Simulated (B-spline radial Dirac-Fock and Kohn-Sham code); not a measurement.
EELS cross sections of the Db N3 (4p3/2) edge

System: neutral dubnium, configuration [Rn] 5f14 6d3 7s2 (predicted ground configuration). Calculated with a radial finite-basis atomic code, using the first Born approximation with generalised oscillator strengths from a Dirac-Hartree-Slater potential (longitudinal and transverse terms; continuum final states only, so no white lines or fine structure). The edge is taken at 1608.7 eV (orbital energy of the model).

Partial cross sections σ(β, Δ) in barn, integrated over a window Δ above the edge and up to the collection semi-angle β, for parallel illumination:

```csv
E₀ (kV),β (mrad),Δ = 25 eV,Δ = 50 eV,Δ = 100 eV,Δ = 200 eV,Δ = 300 eV
60,5,2.28,4.49,8.49,15.3,20.7
60,20,21.5,42.9,82.4,151,208
80,5,3.02,5.94,11.2,20.2,27.3
80,10,9.73,19.2,36.6,66.3,90.5
100,5,3.73,7.33,13.9,24.9,33.8
100,50,44.8,91.4,182,351,498
100,100,56.7,117,238,492,722
120,5,4.40,8.65,16.4,29.5,40.0
120,50,42.7,87.3,174,339,482
200,10,?,?,?,?,?
200,20,25.3,50.7,98.8,185,259
200,50,37.5,76.7,154,307,442
200,100,42.0,86.1,176,369,546
300,50,34.3,70.1,142,287,417
```

Q: Give the row for 200 kV and 10 mrad.

A: 15.2 b for 25 eV, 30.1 b for 50 eV, 57.7 b for 100 eV, 106 b for 200 eV, 147 b for 300 eV.
